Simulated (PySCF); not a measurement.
These 3 structures share the formula C6H11NO2. Method used: PBE0-D3(BJ)/def2-SVP geometry optimisation, gas phase (PySCF 2.14.0). Energies are electronic, without zero-point or thermal terms, for one conformer each. No frequencies were run at this level. Point groups hold within 0.08 Å.

Question: Order them by energy at this level, lowest first, and give relative energies in kcal/mol.
A. `[O:1]=[N+:2]([O-:3])[CH:4]1[CH2:5][CH2:6][CH2:7][CH2:8][CH2:9]1` with O1–N2–C4–C5 -61°, N2–C4–C5–C6 178°, C4–C5–C6–C7 -55°, C5–C6–C7–C8 55°, C6–C7–C8–C9 -55°
B. `[CH2:1]=[CH:2][CH2:3][NH:4][C:5](=[O:6])[CH2:7][O:8][CH3:9]` with C1–C2–C3–N4 125°, C2–C3–N4–C5 117°, C3–N4–C5–O6 2°, N4–C5–C7–O8 2°, C5–C7–O8–C9 180°
C. `[CH3:1][O:2][C@@H:3]1[CH:4]=[N:5][C@@H:6]([O:7][CH3:8])[CH2:9]1` with C1–O2–C3–C4 -173°, N5–C6–O7–C8 -66°, O2–C3–C4–N5 -138°, C4–N5–C6–O7 -100°, N5–C6–C9–C3 -25°, O2–C3–C9–C6 142°

Answer: B (0.0), C (16.7), A (22.8).

As drawn, the lowest has an N–H bond, which the highest lacks; the highest has an N–O linkage, which the lowest lacks.

```csv
SMILES,E (Eh),E rel (kcal/mol),dipole (D),point group,"A, B, C (MHz)"
C=CCNC(=O)COC,-439.62383,0.0,3.47,C1,"2726, 781.6, 635.8"
CO[C@@H]1C=N[C@@H](OC)C1,-439.59719,16.7,1.70,C1,"4381, 918.0, 829.1"
O=[N+]([O-])C1CCCCC1,-439.58752,22.8,4.04,Cs,"3317, 1085, 976.9"
```

As an exercise, what shares would exp(−E/RT) give at 2000 K from these electronic energies alone (no entropy, no degeneracies)?

RT = 3.974 kcal/mol: C=CCNC(=O)COC 98.2 %, CO[C@@H]1C=N[C@@H](OC)C1 1.5 %, O=[N+]([O-])C1CCCCC1 0.3 %.

Timing: 3 timed runs behind this (PBE0-D3(BJ)/def2-SVP geometry optimisation; inputs of 20 atoms) needed 73 s to 5.2 min of wall time each, on one thread of AMD EPYC 7R43 or Arm Neoverse V2 (where recorded). Some hosts were shared with other jobs.
